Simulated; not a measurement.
Species: the sulfur ion S+. Configuration: [Ne] 3s2 3p3 (the NIST ground configuration).

Calculated with a radial shooting solver on a logarithmic mesh with Libxc functionals: scalar-relativistic Kohn-Sham, LDA (Slater exchange, Perdew-Wang correlation), spin-unpolarised, spherical densities, finite nucleus; Fermi nuclear charge, rms radius 3.2611 fm.

Energy parts (hartree):
| part | energy |
|---|---|
| total | -397.39590 |
| kinetic | 398.60208 |
| electron-nucleus | -942.78099 |
| Hartree | 170.67210 |
| exchange-correlation | -23.88908 |

Orbitals (lengths in bohr, moments of r in powers of bohr; r(90%) holds 90 % of the orbital's charge):
orbital	occ.	eigenvalue (hartree)	<r^2>	r(90%)	<1/r>
1s	2	-88.53508	0.01270	0.174	15.62
2s	2	-8.17714	0.2753	0.754	3.055
2p	6	-6.18346	0.2457	0.739	2.957
3s	2	-1.01540	3.096	2.47	0.8447
3p	3	-0.62031	4.231	2.94	0.7175
4s	0	-0.19370	25.17	6.92	0.2832
3d	0	-0.14892	14.41	5.67	0.3884
4p	0	-0.12143	41.43	8.97	0.2228

The highest occupied level is 3p at -16.879 eV. Summed over all electrons, <r^2> = 20.94 bohr^2, which gives a Langevin (diamagnetic) susceptibility term of -16.6 x 10^-6 cm^3/mol. The density falls to 0.001 e/bohr^3 at r = 3.71 bohr. The electron density at the nucleus is 2933 e/bohr^3 (large components only).

Cost: the run behind this took 0.09 s of wall time on one thread (processor not recorded).
